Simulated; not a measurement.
All-electron atom: Pa+ in [Rn] 5f2 7s2 (the NIST ground configuration).

Calculated with a radial shooting solver on a logarithmic mesh with Libxc functionals: Dirac Kohn-Sham, PBE, spin-unpolarised, spherical densities, finite nucleus; open shells are shared between the two j in proportion to 2j + 1; Fermi nuclear charge, rms radius 5.6995 fm.

Energy parts (eV):
total: -742495.15
kinetic: 902875.67
electron-nucleus: -1909615.77
Hartree: 276997.82
exchange-correlation: -12752.88

Orbitals (lengths in bohr, moments of r in powers of bohr; <r^-3> diverges for s and p1/2; r(max) is where P^2 peaks):
\begin{tabular}{lrrrr}
orbital & occ. & eigenvalue (eV) & r(max) & <r^-3> \\ \hline
1s1/2 & 2 & -112636.1 & 0.008290 & - \\
2s1/2 & 2 & -20956.13 & 0.04938 & - \\
2p1/2 & 2 & -20219.79 & 0.03532 & - \\
2p3/2 & 4 & -16594.83 & 0.04413 & 33960 \\
3s1/2 & 2 & -5274.784 & 0.1393 & - \\
3p1/2 & 2 & -4935.723 & 0.1290 & - \\
3p3/2 & 4 & -4103.017 & 0.1465 & 8382 \\
3d3/2 & 4 & -3556.614 & 0.1128 & 1490 \\
3d5/2 & 6 & -3386.634 & 0.1174 & 1154 \\
4s1/2 & 2 & -1338.911 & 0.3103 & - \\
4p1/2 & 2 & -1185.818 & 0.3062 & - \\
4p3/2 & 4 & -969.9851 & 0.3403 & 2196 \\
4d3/2 & 4 & -723.5588 & 0.3284 & 364.8 \\
4d5/2 & 6 & -683.7307 & 0.3382 & 275.1 \\
4f5/2 & 6 & -360.2190 & 0.2887 & 67.24 \\
4f7/2 & 8 & -349.9529 & 0.2931 & 63.02 \\
5s1/2 & 2 & -300.0557 & 0.6477 & - \\
5p1/2 & 2 & -241.1010 & 0.6672 & - \\
5p3/2 & 4 & -190.9119 & 0.7390 & 508.5 \\
5d3/2 & 4 & -104.3102 & 0.8026 & 69.03 \\
5d5/2 & 6 & -96.9079 & 0.8265 & 51.33 \\
5f5/2 & 0.857143 & -9.7978 & 1.102 & 5.030 \\
5f7/2 & 1.14286 & -9.0774 & 1.125 & 4.563 \\
6s1/2 & 2 & -52.6215 & 1.387 & - \\
6p1/2 & 2 & -35.7109 & 1.516 & - \\
6p3/2 & 4 & -27.4573 & 1.706 & 80.65 \\
7s1/2 & 2 & -9.7261 & 3.377 & - \\
\end{tabular}

The highest occupied level is 5f7/2 at -9.077 eV. Summed over all electrons, <r^2> = 85.42 bohr^2, which gives a Langevin (diamagnetic) susceptibility term of -67.7 x 10^-6 cm^3/mol. The electron density at the nucleus is 5.723e+06 e/bohr^3.

The calculation behind this took 5.5 s of wall time on one thread of Arm Neoverse N1. The host was shared with other jobs, which can slow a run.
